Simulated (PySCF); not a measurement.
# Telling isomers of C₆H₁₂O₂Si apart by NMR

[PySCF 2.14.0 with density-fitted response routines: GFN2-xTB geometry; GIAO PBE0/pcSseg-1 shieldings; one computed conformer; no relativistic terms; equivalent nuclei averaged; no solvent]

References, each an isolated molecule treated in the same way: ¹H (σ = 31.72 ppm) and ¹³C (σ = 186.93 ppm) against TMS. Where no couplings were computed, multiplicities follow the n + 1 count of equivalent neighbours, and m marks all less simple cases (inequivalent or close neighbours, rings, F or P nearby). Acid and N–H amide carbonyl carbons lie up to 10 ppm further downfield in solution (hydrogen bonding). Shifts are as computed. Against solution values, carbons near 30 ppm lie about +3 ppm off and those near 130 ppm about +5 ppm. Of 1211 compounds with measured shifts, 218 miss one by over three times the rms of a fit or turn the order of signals round; such compounds aren't used in these exercises. OH and NH positions are gas-phase values without hydrogen bonding to other molecules.

(1) Tabulate the signals of `COC(=O)/C=C\[SiH](C)C`, `CC(=O)[C@@H]1COCC[SiH2]1`, `C=C(C)O[C@@H]1[SiH2][C@H]1OC`, `C[C@@H]1C[C@@](C)(C(=O)O)[SiH2]1` and their relative energies.

(2) What is the quickest way to tell COC(=O)/C=C\[SiH](C)C from C=C(C)O[C@@H]1[SiH2][C@H]1OC?

(3) What is the quickest way to tell CC(=O)[C@@H]1COCC[SiH2]1 from C=C(C)O[C@@H]1[SiH2][C@H]1OC?

(4) What is the quickest way to tell CC(=O)[C@@H]1COCC[SiH2]1 from C[C@@H]1C[C@@](C)(C(=O)O)[SiH2]1?

## Answers

(1) 
```json
{"SMILES": "COC(=O)/C=C\\[SiH](C)C", "carbon types": "1×C 2×CH 3×CH3", "δC": "176.7, 169.2, 140.4, 54.1, -1.5", "δH": "7.37 (m, 1H), 6.70 (d, 1H), 5.02 (m, 1H), 3.99 (s, 3H), 0.15 (d, 6H)", "E rel. (kcal/mol)": "0.0"}
{"SMILES": "CC(=O)[C@@H]1COCC[SiH2]1", "carbon types": "1×C 1×CH 3×CH2 1×CH3", "δC": "211.6, 72.4, 70.5, 44.2, 32.5, 11.2", "δH": "4.51 (m, 1H), 4.42 (m, 1H), 4.40 (m, 1H), 4.08 (m, 1H), 3.94 (m, 1H), 3.42 (m, 1H), 2.67 (m, 1H), 2.10 (s, 3H), 1.14 (m, 1H), 0.60 (m, 1H)", "E rel. (kcal/mol)": "9.5"}
{"SMILES": "C=C(C)O[C@@H]1[SiH2][C@H]1OC", "carbon types": "1×C 2×CH 1×CH2 2×CH3", "δC": "168.9, 89.2, 71.2, 62.4, 60.7, 24.3", "δH": "4.44 (m, 1H), 4.29 (m, 1H), 4.11 (m, 1H), 3.76 (m, 1H), 3.46 (s, 3H), 2.87 (m, 1H), 2.83 (m, 1H), 1.87 (s, 3H)", "E rel. (kcal/mol)": "72.8"}
{"SMILES": "C[C@@H]1C[C@@](C)(C(=O)O)[SiH2]1", "carbon types": "2×C 1×CH 1×CH2 2×CH3", "δC": "182.4, 41.7, 34.7, 23.9, 22.3, 19.1", "δH": "5.79 (br s, 1H), 4.83 (m, 1H), 4.50 (m, 1H), 3.04 (m, 1H), 2.37 (m, 1H), 1.54 (m, 1H), 1.50 (s, 3H), 1.27 (d, 3H)", "E rel. (kcal/mol)": "2.4"}
```

Energies are electronic energies at PBE0/pcSseg-1 on these geometries, without zero-point or thermal terms, each for the one conformer computed, which needn't be the lowest.

(2) Count the carbon signals: 5 against 6. The first has a β carbon of a C=C–C=O unit (CH) at 169.2 ppm, the second a β carbon of an enol-ether or enamine type C=C (CH2) at 89.2 ppm. Their most deshielded carbons lie at 176.7 and 168.9 ppm. In the proton spectra the most deshielded non-exchanging signals are 7.37 (m, 1H) and 4.44 (m, 1H).

(3) Both give the same number of carbon signals, but DEPT or the intensities differ. The first has an sp3 CH2 bonded to Si at 11.2 ppm, the second an alkene carbon bearing oxygen (C) at 168.9 ppm. Their most deshielded carbons lie at 211.6 and 168.9 ppm.

(4) Both give the same number of carbon signals, but DEPT or the intensities differ. The first has an sp3 CH2 bonded to O at 72.4 ppm, the second a fully substituted sp3 carbon bonded to Si, α to a carbonyl (C) at 34.7 ppm. Their most deshielded carbons lie at 211.6 and 182.4 ppm.

Timing: 4 timed runs behind this (PBE0/pcSseg-1 NMR shielding; inputs of 21 atoms) took 55 s to 2.5 min of wall time each, on one thread of Arm Neoverse V1 or Intel Xeon at 2.5 GHz. The hosts were shared, so the times are rough.
